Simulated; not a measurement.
Reactions of `O[SiH2]CCl`.

Computed with an electronic-structure code on PBE0-D4/def2-TZVP structures; ΔE is electronic, products minus reactants. CBS: MP2 limit from def2 TZ/QZ plus the TZ coupled-cluster correction, frozen cores. This one scheme is used for every species. Functionals use def2-TZVPP. B3LYP here is the variant with VWN-RPA as its local correlation; programs differ in this. Elements past krypton have def2 core potentials. For Br, Ga, Ge, Se, Te outer-core shells are correlated without core-valence functions, which leaves a few kJ/mol of doubt a bond. Scalar relativity is left out up to krypton. Each species was taken in one conformer, which may not be the lowest.

| reaction | PBE0-D4 (kcal/mol) | ωB97X-V (kcal/mol) | B3LYP-D4 (kcal/mol) | CCSD(T)/CBS(def2) (kcal/mol) |
| --- | --- | --- | --- | --- |
| `O[SiH2]CCl` + `C=NC` → `C/N=C\CCl` + silanol | 8.5 | 8.7 | 8.6 | 9.2 |
| `O[SiH2]CCl` + `C[Si](F)(F)CO` → `OC[SiH2]CCl` + `C[Si](O)(F)F` | -5.8 | -5.1 | -5.3 | -5.6 |
| `O[SiH2]CCl` + `O[SiH](O)[GeH3]` → `ClC[SiH2][GeH3]` + `O[SiH](O)O` | -9.8 | -9.5 | -9.2 | -10.1 |
| `O[SiH2]CCl` + `O[SiH](O)S[SiH2]Cl` → `O[SiH2]S[SiH2]Cl` + `O[SiH](O)CCl` | -0.6 | -0.7 | -0.7 | -0.7 |
| `O[SiH2]CCl` + `[Cl][Al]1[CH2][GaH]1` → `ClC[SiH2]Cl` + `[OH][Al]1[CH2][GaH]1` | 5.9 | 6.0 | 5.9 | 6.1 |
| `O[SiH2]CCl` + `O[SiH2]S` → `O[SiH2][SiH](O)S` + `CCl` | -0.3 | 1.7 | 0.9 | 2.5 |
| `O[SiH2]CCl` + `[SeH][SiH2][TeH]` → `O[SiH2][SiH2][SeH]` + `ClC[TeH]` | 25.3 | 25.9 | 25.1 | 26.1 |
| `O[SiH2]CCl` + `C#CC[CH2][GeH3]` → `O[SiH2][CH2][GeH3]` + `C#CCCCl` | -5.5 | -5.4 | -5.1 | -5.4 |
| `O[SiH2]CCl` + PH₃ → `P[SiH2]CCl` + H₂O | 14.5 | 18.0 | 18.0 | 16.8 |
| `O[SiH2]CCl` + HBr → `O[SiH2]CBr` + HCl | -2.2 | -2.0 | -2.0 | -3.0 |

Largest T1 diagnostic: 0.015, for `[OH][Al]1[CH2][GaH]1`.

Wall-clock times of runs on species here (2 to 13 atoms): PBE0-D4/def2-TZVPP single point (31 runs), 0.2 to 15 s each on 2 to 4 threads, plus one NVIDIA H100 GPU for one of the runs; PBE0-D4/def2-TZVP vibrational analysis (23 runs), 0.8 s to 4.9 min each on 2 to 4 threads, plus one NVIDIA H100 GPU for one of the runs. They ran on various AMD EPYC, Arm Neoverse and Intel Xeon processors (where recorded). Some hosts and some GPUs were shared with other jobs. The program was a development build.
